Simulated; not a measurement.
All-electron atom: Bi XLIV in [Kr] 4d3.75 5p0.25 (fractional occupations, a model configuration).

Calculated with a radial shooting solver on a logarithmic mesh with Libxc functionals: scalar-relativistic Kohn-Sham, LDA (Slater exchange, Perdew-Wang correlation), spin-unpolarised, spherical densities, finite nucleus; Fermi nuclear charge, rms radius 5.5211 fm.

Energy parts (eV):
| part | energy |
|---|---|
| total | -552378.11 |
| kinetic | 630269.16 |
| electron-nucleus | -1294946.51 |
| Hartree | 120461.16 |
| exchange-correlation | -8161.92 |

Orbitals (lengths in bohr, moments of r in powers of bohr):
| orbital | occ. | eigenvalue (eV) | <1/r> | <r> |
|---|---|---|---|---|
| 1s | 2 | -92575.64 | 103.1 | 0.01581 |
| 2s | 2 | -18303.47 | 24.24 | 0.06651 |
| 2p | 6 | -15963.65 | 21.22 | 0.06053 |
| 3s | 2 | -5904.308 | 9.078 | 0.1701 |
| 3p | 6 | -5232.608 | 8.210 | 0.1716 |
| 3d | 10 | -4570.907 | 7.696 | 0.1551 |
| 4s | 2 | -2653.208 | 4.318 | 0.3458 |
| 4p | 6 | -2407.414 | 3.973 | 0.3590 |
| 4d | 3.75 | -2147.217 | 3.714 | 0.3574 |
| 5p | 0.25 | -1385.236 | 2.305 | 0.6230 |

The highest occupied level is 5p at -1385.2 eV. The density falls to 0.001 e/bohr^3 at r = 1.14 bohr. Summed over all electrons, <r^2> = 2.389 bohr^2, which gives a Langevin (diamagnetic) susceptibility term of -1.89 x 10^-6 cm^3/mol. The electron density at the nucleus is 3.201e+06 e/bohr^3 (large components only).

Cost: the run behind this took 0.14 s on one thread (processor not recorded).
